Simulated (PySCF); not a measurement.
Species: Zr(C5H4F)Cl3, C5H4Cl3FZr (singlet state).
Z-matrix (Å and degrees, PBE0-D3(BJ)/def2-SVP geometry), rows numbered from 1:
```
Zr
C   1  2.5373
F   2  1.3187  1  119.09
C   2  1.4103  1   72.64  3   120.99
C   4  1.4204  1   71.82  2  -113.46
C   5  1.4149  1   73.61  4  -114.85
C   2  1.4114  1   72.79  4   118.22
H   4  1.0880  1  119.05  2   123.24
H   5  1.0897  1  116.72  4   122.82
H   6  1.0891  1  116.85  5   122.14
H   7  1.0882  1  119.14  2  -122.82
Cl  1  2.3529  2   99.42  4    62.25
Cl  1  2.3494  2  142.02  4   -69.39
Cl  1  2.3499  2   94.14  4   169.20
```

NICS is the negative of the GIAO shielding at a point without a nucleus: at the ring centre (0) and 1 Å above and below it (1); zz is the component along the ring normal. Level: GIAO KT2/pcSseg-1 (def2-TZVP on Zr) (PySCF, non-relativistic apart from core potentials, gas phase) on the PBE0-D3(BJ)/def2-SVP geometry, one conformer. Atoms past krypton carry core potentials. Spin–orbit coupling is left out although an atom past zinc is present.

Ring bond lengths (Å): C2–C4 1.410, C4–C5 1.420, C5–C6 1.415, C6–C7 1.419, C7–C2 1.411.

Q: Give the NICS values of each ring in ppm.

A: 
| ring | type | NICS(0) | NICS(1), two faces | NICS(1)zz, two faces | rms pucker (Å) | centre to ring atoms, mean (Å) |
| --- | --- | --- | --- | --- | --- | --- |
| C2–C4–C5–C6–C7 | 5-membered carbocycle | -19.5 | -25.4 / -10.5 | -14.3 / -24.9 | 0.01 | 1.20 |

Q: What can be read from them?

A: 
- C2–C4–C5–C6–C7: mean NICS(1)zz -19.6 ppm, shielded. C2, C4, C5, C6, C7 have four or more neighbours; no verdict on aromaticity is drawn. The two faces differ by 10.6 ppm, so no symmetry operation interchanges them.

Q: At the first NICS(1) probe listed for ring C2–C4–C5–C6–C7, 1 Å off the ring, what do the in-plane components average?

A: The isotropic value is a third of the trace: (3 × -25.4 − (-14.3))/2 = -30.9 ppm.

Q: What are the shieldings of the ring atoms and their hydrogens in the same run (means over atoms taken as equivalent)?

A: 
| atoms | environment | σ isotropic (ppm) |
| --- | --- | --- |
| C2 | carbon bonded to 2 C, F and Zr | 30.9 |
| C4 (×2) | carbon bonded to 2 C, Zr and H | 84.7 |
| C5 (×2) | carbon bonded to 2 C, Zr and H | 79.4 |
| H8 (×2) | hydrogen on carbon | 24.99 |
| H9 (×2) | hydrogen on carbon | 25.19 |

Q: How do the values depend on the level or the medium?

A: 
```csv
level,"NICS(0), C2–C4–C5–C6–C7","mean NICS(1)zz, C2–C4–C5–C6–C7"
"KT2/pcSseg-1 (def2-TZVP on Zr), gas",-19.5,-19.6
"PBE0/pcSseg-1 (def2-TZVP on Zr), gas",-20.1,-22.7
```

The geometry is the same throughout.

Wall-clock times with 14 atoms in the input: PBE0/pcSseg-1 Zr:def2-TZVP NMR shielding, 3.1 min; KT2/pcSseg-1 Zr:def2-TZVP NMR shielding, 3.7 min. They ran on one thread of Intel Xeon at 2.5 GHz. The times give a sense of scale, and aren't a controlled comparison. The hosts were shared with other jobs, which can slow a run.
